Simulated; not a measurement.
Reactions of C2H3F3Te, SMILES `C[Te]C(F)(F)F`.

Program: an electronic-structure code. Geometries: PBE0-D4/def2-TZVP. ΔE: electronic, gas phase. CCSD(T)/CBS is the MP2 limit (def2-TZVPP, def2-QZVPP) plus CCSD(T) − MP2 in def2-TZVPP, frozen cores. This one scheme is used for every species. DFT in def2-TZVPP. B3LYP here is the variant with VWN-RPA as its local correlation; programs differ in this. def2 core potentials past Kr. For Te, W outer-core shells are correlated without core-valence functions, which leaves a few kJ/mol of doubt a bond. One conformer a species, not always the lowest.

| reaction | ωB97X-V (kcal/mol) | ωB97M-V (kcal/mol) | PBE-D4 (kcal/mol) | B3LYP-D4 (kcal/mol) |
| --- | --- | --- | --- | --- |
| `C[Te]C(F)(F)F` + `BF` → `C[Te]BF` + `FC(F)F` | -25.3 | -25.4 | -27.1 | -25.6 |
| `C[Te]C(F)(F)F` + `CBS` → `CB(C)S` + `FC(F)(F)[TeH]` | -7.4 | -7.7 | -7.6 | -7.2 |
| `C[Te]C(F)(F)F` + `C[N](C)[W]([OH])(=[S])=[S]` → `C[O][W](=[S])(=[S])[N](C)C` + `FC(F)(F)[TeH]` | 12.6 | 13.6 | 12.9 | 11.9 |
| `C[Te]C(F)(F)F` + `C#C[SiH3]` → `C#C[SiH2][Te]C` + `FC(F)F` | -25.6 | -25.6 | -26.0 | -26.1 |
| `C[Te]C(F)(F)F` + `N[SiH](O)F` → `C[Te][SiH](N)F` + `OC(F)(F)F` | 7.3 | 8.0 | 6.6 | 9.1 |

(1) Give the CCSD(T)/CBS values in the same order. (Best estimate.)

Largest T1 diagnostic: 0.021, for `C[N](C)[W]([OH])(=[S])=[S]`.

Results:

(1) Computed: -26.9, -6.3, 15.0, -27.6, 8.9 kcal/mol.

Wall times of runs on species here: PBE0-D4/def2-TZVP vibrational analysis (11 runs), 2.1 s to 3.3 min each. They ran on 2 to 4 threads of various AMD EPYC and Arm Neoverse processors (where recorded), plus one NVIDIA H100 GPU for one of the runs. Some shared hosts and GPUs; development build.
